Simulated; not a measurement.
Results of a calculation; reference values are marked as such.
Ionisation ladder of oxygen, from O to O7+. Each ion is in the ground configuration listed by NIST, and IE = E(next ion) - E(this ion), with E = 0 for the bare nucleus. Level of theory: Dirac Kohn-Sham, exchange-only PBE, spin-unpolarised, spherical densities, finite nucleus; open shells fill j = l - 1/2 first; Fermi nuclear charge, rms radius 2.6991 fm (a radial shooting solver on a logarithmic mesh with Libxc functionals).

species  configuration  E (hartree)  IE, Delta-SCF (eV)  -e(HOMO) (eV)   HOMO  <r> HOMO (bohr)  IE, NIST (eV)       kind  error (eV)
O         [He] 2s2 2p4    -74.75870              15.484          8.167  2p3/2             1.28         13.618       exp.      +1.866
O+        [He] 2s2 2p3    -74.18966              32.549         23.442  2p3/2             1.12         35.121       exp.      -2.572
O2+       [He] 2s2 2p2    -72.99352              52.880         42.238  2p1/2             1.01         54.936  semi-emp.      -2.055
O3+       [He] 2s2 2p1    -71.05021              76.000         63.994  2p1/2            0.921         77.414       exp.      -1.414
O4+           [He] 2s2    -68.25726              113.32         101.66  2s1/2            0.932         113.90       exp.        -0.6
O5+           [He] 2s1    -64.09297              136.68         125.04  2s1/2            0.896         138.12  semi-emp.        -1.4
O6+               [He]    -59.06999              748.52         691.33  1s1/2            0.197         739.33     theory        +9.2
O7+                1s1    -31.56240              858.86         805.82  1s1/2            0.189         871.41     theory       -12.6

Reference values: NIST Atomic Spectra Database (exp. = measured, semi-emp. = semi-empirical, theory = theoretical value adopted there). The ionisation energy per charge of the ion left behind rises most, in proportion, at O6+ ([He]), from 22.780 to 106.93 eV. Against the entries that are not theoretical the mean signed error is -0.1 % and the largest +13.7 %. Spin polarisation and multiplet splitting are left out, so open shells lie too high by an amount that depends on their filling.

Beside tabulated values, note that spin-unpolarised runs miss the spin-polarisation part of the exchange energy of open shells.

Time and hardware: 8 timed runs behind this took 0.01 to 0.05 s of wall time each (median 0.03 s), on one thread (processor not recorded).
